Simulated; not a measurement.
C2H6GeO2, SMILES `C[C@@H]1[O][Ge@@H]1[OH]` at its PBE0-D4/def2-TZVP geometry, where that method's forces vanish. Charge 0, multiplicity 1.

```xyz
11

C     0.8237   -1.2577   -0.1211
C     0.6399    0.0472    0.5912
O    -0.5799    0.1651    1.3656
Ge   -0.5766    1.3908    0.0238
O    -1.8087    1.0917   -1.2050
H    -0.0331   -1.5098   -0.7501
H     1.7169   -1.2311   -0.7496
H     0.9430   -2.0624    0.6123
H     1.5235    0.3621    1.1513
H    -0.6945    2.8511    0.4324
H    -1.9543    0.1530   -1.3508
```

Problem. What forces (eV/Å) does B3LYP-D4/def2-TZVPP give on these atoms? (An estimate is asked.)

Solution. Computed: 
```
C1   0.037 -0.172 -0.091
C2   0.399 -0.034  0.042
O3  -0.233 -0.146  0.347
Ge4  0.113  0.440 -0.050
O5  -0.198 -0.059 -0.183
H6   0.046  0.003  0.028
H7  -0.038 -0.013  0.024
H8  -0.003  0.025 -0.038
H9  -0.057 -0.027 -0.041
H10 -0.019  0.008  0.008
H11 -0.046 -0.026 -0.046
```

B3LYP here is the variant with VWN-RPA as its local correlation; programs differ in this.

Wall times of runs on this molecule (11 atoms): PBE0-D4/def2-TZVPP single point, 3.1 s; B3LYP-D4/def2-TZVPP single point, 4.8 s; PBE0-D4/def2-TZVP relaxation, 81 s. They ran on 4 threads of Arm Neoverse V2. The hosts were shared, and the program was a development build.
